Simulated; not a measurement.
Ba I, configuration [Xe] 6s2.

Calculated with a radial shooting solver on a logarithmic mesh with Libxc functionals: Dirac Kohn-Sham, LDA (Slater exchange, Perdew-Wang correlation), spin-unpolarised, spherical densities, point nucleus.

Energy parts (eV):
| part | energy |
|---|---|
| total | -221312.03 |
| kinetic | 236208.52 |
| electron-nucleus | -538408.72 |
| Hartree | 86109.25 |
| exchange-correlation | -5221.08 |

Orbitals (lengths in bohr, moments of r in powers of bohr):
orbital  occ.  eigenvalue (eV)      <r^2>
1s1/2       2        -37190.41  0.0008897
2s1/2       2        -5877.112    0.01417
2p1/2       2        -5538.564    0.01042
2p3/2       4        -5157.321    0.01169
3s1/2       2        -1240.107    0.09760
3p1/2       2        -1097.757    0.09231
3p3/2       4        -1024.104     0.1001
3d3/2       4        -773.4477    0.08272
3d5/2       6        -757.7293    0.08494
4s1/2       2        -242.9757     0.5134
4p1/2       2        -191.2260     0.5533
4p3/2       4        -175.7491     0.5978
4d3/2       4         -91.1042     0.7354
4d5/2       6         -88.4767     0.7541
5s1/2       2         -33.7628      3.013
5p1/2       2         -20.2669      3.940
5p3/2       4         -18.1502      4.328
6s1/2       2          -3.3465      25.23
5d3/2       0          -2.2077      14.78
5d5/2       0          -2.0833      15.51
6p1/2       0          -1.3828      43.42
6p3/2       0          -1.2358      47.33
7s1/2       0          -0.0987      267.7

The highest occupied level is 6s1/2 at -3.347 eV. Summed over all electrons, <r^2> = 95.39 bohr^2, which gives a Langevin (diamagnetic) susceptibility term of -75.6 x 10^-6 cm^3/mol. The density falls to 0.001 e/bohr^3 at r = 5.48 bohr.

The calculation behind this took 0.19 s on one thread (processor not recorded).
